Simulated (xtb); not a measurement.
Input for xtb (chloroform in its triplet state, at a fixed geometry that isn't relaxed for it):
```
$ xtb mol.xyz --gfn 1 --uhf 2 --hess --json

# file mol.xyz
5

Cl    -0.80000000     1.48110000    -0.43510000
C      0.00290000     0.00110000     0.11580000
Cl    -0.90250000    -1.42970000    -0.40560000
Cl     1.66890000    -0.06370000    -0.48340000
H      0.03060000     0.01120000     1.20840000
```

### Question
What is the computed dipole moment (GFN1-xTB in xtb)?

### Answer
1.84 D

### Question
What is the computed harmonic frequencies (imaginary ones negative) (GFN1-xTB)?

### Answer
-721, -720, -442, 50, 51, 449, 941, 941, 2832 cm⁻¹. The geometry is no stationary point (gradient norm 0.09 hartree/bohr), so these are local curvatures, not the vibrations of a relaxed triplet, and the imaginary modes don't mark a saddle point.

### Question
Estimate the partial charges in atom order that GFN1-xTB returns for this input.

### Answer
Cl1 -0.07, C2 0.16, Cl3 -0.07, Cl4 -0.07, H5 0.06
